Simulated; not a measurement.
Gas-phase electronic energies from the program, PBE0-D4/def2-TZVP geometries. CBS: MP2 limit from def2 TZ/QZ plus the TZ coupled-cluster correction, frozen cores. DFT in def2-TZVPP. B3LYP here is the variant with VWN-RPA as its local correlation; programs differ in this. For Ge, Se outer-core shells are correlated without core-valence functions, which leaves a few kJ/mol of doubt a bond. Scalar relativity is left out up to krypton.

`C[CH]([AlH2])[GeH3]` + `[GeH3][SeH]` → `[GeH3][Se][GeH3]` + `C[CH2][AlH2]`  (ligand exchange at a Ge–C bond)

`C[CH]([AlH2])[GeH3]`:

Cartesian coordinates in Å:
```
C -0.487 1.373 0.609
C 0.242 0.361 -0.282
Al -0.832 -0.416 -1.716
Ge 0.990 -1.095 0.810
H -0.831 2.242 0.041
H 0.147 1.750 1.419
H -1.373 0.932 1.075
H 1.129 0.817 -0.744
H -0.120 -1.167 -2.922
H -2.418 -0.321 -1.650
H 1.780 -0.507 1.996
H 1.918 -2.000 -0.021
H -0.145 -1.970 1.385
```

`[GeH3][SeH]`:

Z-matrix (Å, degrees):
```
Ge
Se 1 2.357
H 1 1.536 2 110.4
H 1 1.536 2 110.4 3 121.8
H 1 1.533 2 104.9 3 -119.1
H 2 1.469 1 93.0 3 -60.2
```

`[GeH3][Se][GeH3]`:

Z-matrix (Å, degrees):
```
Ge
Se 1 2.354
H 1 1.534 2 106.0
H 1 1.537 2 110.0 3 119.6
H 1 1.537 2 110.0 3 -119.6
Ge 2 2.354 1 95.5 3 179.4
H 6 1.537 2 110.0 1 60.5
H 6 1.537 2 110.0 1 -60.2
H 6 1.534 2 106.0 1 -179.9
```

`C[CH2][AlH2]`:

Cartesian coordinates in Å:
```
C 0.796 -0.550 0.917
C -0.175 -0.557 -0.262
Al -0.819 1.183 -0.891
H 1.105 -1.560 1.204
H 0.354 -0.084 1.801
H 1.705 0.013 0.688
H -1.061 -1.164 -0.025
H 0.272 -1.070 -1.125
H -1.824 1.256 -2.122
H -0.352 2.532 -0.186
```

```csv
level,ΔE (kJ/mol),difference from CCSD(T)/CBS
PBE-D4,-69.8,-3.9
r2SCAN-D4,-70.5,-4.6
B3LYP-D4,-72.4,-6.5
PBE,-71.0,-5.1
r2SCAN,-71.0,-5.1
B3LYP,-74.3,-8.4
HF/def2-TZVPP,-81.0,-15.1
SCS-MP2/def2-TZVPP,-67.5,-1.6
CCSD/def2-TZVPP,-66.1,-0.2
CCSD(T)/def2-TZVPP,-64.5,1.4
HF/def2-QZVPP,-81.1,-15.2
MP2/def2-QZVPP,-67.7,-1.8
SCS-MP2/def2-QZVPP,-68.2,-2.3
HF/CBS(def2),-81.1,-15.2
MP2/CBS(def2),-68.3,-2.4
CCSD/CBS(def2),-67.4,-1.5
CCSD(T)/CBS,-65.9,0
```

Largest T1 diagnostic among the species: 0.011.

In def2-TZVPP, CCSD(T) changes the Hartree–Fock value by +16.4 kJ/mol (the triples alone add +1.5 kJ/mol) and MP2 changes it by +14.0 kJ/mol.

CCSD(T)/CBS has its own doubt, a few kJ/mol and more with outer-core shells, so smaller differences from it don't rank the levels.

Wall times of runs on species here (6 to 13 atoms): PBE-D4/def2-TZVPP single point (4 runs), 1.6 to 2.8 s each; PBE0-D4/def2-TZVPP single point (4 runs), 1.5 to 3.8 s each; r2SCAN-D4/def2-TZVPP single point (4 runs), 2.6 to 6 s each; MP2/def2-QZVPP single point (4 runs), 12 to 30 s each; PBE0-D4/def2-TZVP vibrational analysis (3 runs), 58 s to 2.4 min each; CCSD(T)/def2-TZVPP single point (4 runs), 18 s to 3.9 min each. They ran on 2 to 4 threads of Arm Neoverse N1 or Arm Neoverse V2 (where recorded). Some hosts were shared with other jobs. The program was a development build.
